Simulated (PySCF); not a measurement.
# Dipole response of Pu⁶²⁺ (plutonium, charge +62)

[Ar] 3d10 4s2 4p2, high-spin 3P determinant. Calculation: PySCF 2.14, in an uncontracted even-tempered set (18 s from 9.8 bohr⁻², ratio 2.5; 14 p from 13 bohr⁻², ratio 2.5; 7 d from 23 bohr⁻², ratio 2.5; 4 f from 60 bohr⁻², ratio 2.7; 4 g from 89 bohr⁻², ratio 2.7); scalar relativity by spin-free X2C-1e. Coupled (time-dependent) response in atomic units; α is the mean over directions.

```
method  mean α (bohr³)                  α xx, yy, zz  C₆ (like pair)      S(−4)
   UHF        0.008252  0.009766, 0.007495, 0.007495        0.001008  2.856e-05
  PBE0        0.008146  0.009604, 0.007416, 0.007416       0.0009906  2.782e-05
```

S(−4) is the Cauchy moment in α(ω) = α(0) + S(−4) ω² + …

Spin-orbit coupling is absent.

α(iu) at PBE0:

```json
{"u (hartree)": "0", "α(iu) (bohr³)": "0.008145"}
{"u (hartree)": "2.00", "α(iu) (bohr³)": "0.008036"}
{"u (hartree)": "4.00", "α(iu) (bohr³)": "0.007726"}
{"u (hartree)": "8.00", "α(iu) (bohr³)": "0.006712"}
{"u (hartree)": "12.0", "α(iu) (bohr³)": "0.005551"}
{"u (hartree)": "16.0", "α(iu) (bohr³)": "0.004525"}
{"u (hartree)": "20.0", "α(iu) (bohr³)": "0.003711"}
{"u (hartree)": "30.0", "α(iu) (bohr³)": "0.002436"}
{"u (hartree)": "40.0", "α(iu) (bohr³)": "0.001784"}
{"u (hartree)": "60.0", "α(iu) (bohr³)": "0.001182"}
{"u (hartree)": "100", "α(iu) (bohr³)": "0.0007367"}
```

A single London oscillator, α(iu) = α/(1 + u²/ω²), gives C₆ = (3/4) ω α². Matching the computed C₆ needs ω = 4 × 0.0009906 / (3 × 0.008146²) = 19.9 hartree.

For an ion, C₆ is the dispersion term alone; charge-induced terms of lower order in 1/R come first.

The components differ because the open shell of this determinant is not spherical; for a pure term their mean is the scalar polarisability.

Spin-orbit coupling is strong in this species (close to jj coupling), so the high-spin LS determinant is a model state, not a physical level.
